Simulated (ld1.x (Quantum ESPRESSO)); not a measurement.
# neptunium PAW: all-electron and pseudo phase curves

```
Element                 : Np
Generator               : ld1.x (Quantum ESPRESSO) 7.5
Type                    : PAW
Functional              : PBE
Relativity              : fully relativistic
Frozen core             : [Xe] 4f14 5d10 6s2
Valence charge          : 13
Reference configuration : 5f4 6p6 6d0 7s0 7p0 (charge +3)
Partial waves           : 7s (bound, empty): rcut 2.70, rcutus 2.85 bohr; 7s channel at -0.95 Ry: rcut 2.70, rcutus 2.85 bohr; 6p (bound): rcut 2.20, rcutus 2.45 bohr; 7p (bound, empty): rcut 2.20, rcutus 2.45 bohr; 6d (bound, empty): rcut 2.60, rcutus 3.40 bohr; 6d channel at -1.2 Ry: rcut 2.60, rcutus 3.40 bohr; 5f (bound): rcut 1.35, rcutus 1.85 bohr; 5f channel at 0.6 Ry: rcut 1.35, rcutus 1.85 bohr
Local potential         : all-electron potential smoothed inside 1.55 bohr (lloc = -1)
Core correction         : a·sin(br)/r model core inside 1.20 bohr
Augmentation charge     : BESSEL, radius 0.95 bohr
```

Open shells are filled in proportion to 2j + 1 (rel_dist='average').

The phase is arctan(r·u′/u) with u = r·R(r), unwrapped; energies in Ry, scanned from -5 to 5 Ry. A pole is an energy at which the radial function vanishes at the test radius. The pseudo phase is shifted by a multiple of π to meet the all-electron one at the reference energy, and phase errors are pseudo minus all-electron; the curves can meet again beyond the range given. Levels narrower than the energy grid can be missing from the lists of poles.

| channel | radius (bohr) | reference energy (Ry) | poles, all-electron | poles, pseudo | unbroken range about the reference energy with phases within 0.05 rad | phase error 1 Ry above the reference energy (rad) |
| --- | --- | --- | --- | --- | --- | --- |
| s | 3.71 | -1.63 | -0.76, 4.11 | -0.81, 3.39 | below 0.5 | -0.004 |
| p1/2 | 3.71 | -1.29 | -3.95, -0.00 | -3.95, -0.04, 3.02 | below 1.0 | -0.004 |
| p3/2 | 3.71 | -1.15 | -3.20, 0.57 | -3.20, 0.58 | below 2.6 | +0.000 |
| d3/2 | 3.71 | -1.69 | -1.43, 2.18 | -1.43, 0.07, 3.75 | below -0.4 | -0.004 |
| d5/2 | 3.71 | -1.63 | -1.33, 2.33 | -1.33, 2.57 | below 0.1 | +0.002 |
| f5/2 | 3.71 | -2.02 | -2.00, 0.82, 4.97 | -2.00, 0.82, 4.59 | below 2.4 | -0.001 |
| f7/2 | 3.71 | -1.94 | -1.92, 0.86 | -1.92, 0.86, 4.67 | below 2.4 | -0.001 |

The ghost test of this file was not conclusive.

Phases in the p3/2 channel:

```json
{"E (Ry)": "-5.00", "all-electron": "1.417", "pseudo": "1.417"}
{"E (Ry)": "-4.48", "all-electron": "1.401", "pseudo": "1.401"}
{"E (Ry)": "-3.96", "all-electron": "1.373", "pseudo": "1.373"}
{"E (Ry)": "-3.44", "all-electron": "1.262", "pseudo": "1.262"}
{"E (Ry)": "-2.92", "all-electron": "-1.746", "pseudo": "-1.746"}
{"E (Ry)": "-2.40", "all-electron": "-1.830", "pseudo": "-1.830"}
{"E (Ry)": "-1.88", "all-electron": "-1.951", "pseudo": "-1.951"}
{"E (Ry)": "-1.36", "all-electron": "-2.350", "pseudo": "-2.350"}
{"E (Ry)": "-0.84", "all-electron": "-3.971", "pseudo": "-3.970"}
{"E (Ry)": "-0.32", "all-electron": "-4.512", "pseudo": "-4.512"}
{"E (Ry)": "0.20", "all-electron": "-4.655", "pseudo": "-4.655"}
{"E (Ry)": "0.72", "all-electron": "-4.731", "pseudo": "-4.730"}
{"E (Ry)": "1.24", "all-electron": "-4.791", "pseudo": "-4.789"}
{"E (Ry)": "1.76", "all-electron": "-4.862", "pseudo": "-4.857"}
{"E (Ry)": "2.28", "all-electron": "-4.994", "pseudo": "-4.975"}
{"E (Ry)": "2.80", "all-electron": "-5.522", "pseudo": "-5.372"}
{"E (Ry)": "3.32", "all-electron": "-7.285", "pseudo": "-7.098"}
{"E (Ry)": "3.84", "all-electron": "-7.638", "pseudo": "-7.591"}
{"E (Ry)": "4.36", "all-electron": "-7.741", "pseudo": "-7.715"}
{"E (Ry)": "4.88", "all-electron": "-7.793", "pseudo": "-7.773"}
```

Time and hardware: the calculation behind this took 5.3 s (wall time) on one thread (processor not recorded).
